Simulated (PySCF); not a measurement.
C$_{3}$H$_{10}$FInO (SMILES CO.[CH3][In]([CH3])[F]), singlet, geometry from GFN2-xTB (such geometries of metal compounds can be far from the true shape) (core potentials on In).

Input for PySCF:
```python
from pyscf import gto, scf, dft

mol = gto.Mole()
mol.atom = '''
    In    0.02830107   -0.19628285    0.52414488
    F     0.68680342    1.73090189    0.28991546
    C     1.86490467   -1.42742422    0.79592799
    H     2.68642090   -0.73711574    0.96216744
    H     2.02968704   -1.99150077   -0.11721341
    H     1.76426367   -2.10289982    1.63994462
    C    -2.19296417   -0.07246587    0.73626136
    H    -2.45836673    0.97911478    0.67693397
    H    -2.50570152   -0.47998000    1.69323796
    H    -2.66260406   -0.62673383   -0.07141894
    C    -0.75293006    0.60476411   -2.74969319
    O     0.29832701    0.16316105   -1.90885382
    H    -1.41971982    1.29737220   -2.22900756
    H    -1.31669652   -0.27701581   -3.05294216
    H    -0.34400816    1.09283451   -3.63906307
    H     0.75806373    0.95113502   -1.57912318
'''
mol.basis = 'def2-sv(p)'
mol.ecp = {'In': 'def2-sv(p)'}
mol.verbose = 4
mol.max_memory = 1800
mol.build()

mf = dft.RKS(mol)
mf.xc = 'r2scan'
mf = mf.density_fit(auxbasis='def2-universal-jkfit')
mf.kernel()
```

**Question.** Predict the total energy from DF-R2SCAN/def2-SV(P) run with PySCF.

**Answer.** -485.2095 Eh

**Question.** Predict the dipole moment from DF-R2SCAN/def2-SV(P).

**Answer.** 2.82 D

**Question.** What is the computed number of basis functions (DF-R2SCAN/def2-SV(P))?

**Answer.** 116

**Question.** Estimate the Mulliken (on the basis functions themselves) charges in atom order that DF-R2SCAN/def2-SV(P) returns for this input.

**Answer.** In1 0.67, F2 -0.48, C3 -0.64, H4 0.17, H5 0.16, H6 0.16, C7 -0.64, H8 0.17, H9 0.16, H10 0.15, C11 -0.15, O12 -0.51, H13 0.14, H14 0.14, H15 0.13, H16 0.36

**Question.** What nuclear repulsion energy does DF-R2SCAN/def2-SV(P) give?

**Answer.** 364.8999 Eh

**Question.** Roughly what does it cost on one core?

**Answer.** around 60 core-seconds (rough).
